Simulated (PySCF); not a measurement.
CHCl2, SMILES Cl[CH]Cl (connectivity only; charge and spin as stated), charge +1, multiplicity 1. Heavy atoms are numbered as in [Cl:1][CH:2][Cl:3]. Hydrogens are named by the atom that carries them.

Geometry: B3LYP-D3(BJ)/def2-TZVP. The multiplicity is an assumed one; other spin states were not compared. The isomer is the one that the SMILES or the coordinates give; other isomers of the formula were not compared.

Computed with HF/def2-TZVPD run with PySCF.

Mulliken values depend strongly on the basis, most of all with diffuse functions as here. ESP charges are fitted to the potential on shells at 1.4 to 2.0 van der Waals radii. Atomic charges (e), one atom of each kind:

```json
[
 {"atom": "Cl1", "meta-Löwdin": "0.31", "Mulliken": "0.07", "ESP fit": "0.39", "IAO": "?"},
 {"atom": "C2 (CH)", "meta-Löwdin": "0.16", "Mulliken": "0.55", "ESP fit": "-0.11", "IAO": "?"},
 {"atom": "H on C2", "meta-Löwdin": "0.22", "Mulliken": "0.32", "ESP fit": "0.34", "IAO": "?"}
]
```

**Question.** Some entries are withheld; supply them. (Estimate from the structure and the level; the computed values follow.)

**Answer.** 
- Cl1, IAO: 0.33
- C2 (CH), IAO: 0.09
- H on C2, IAO: 0.26
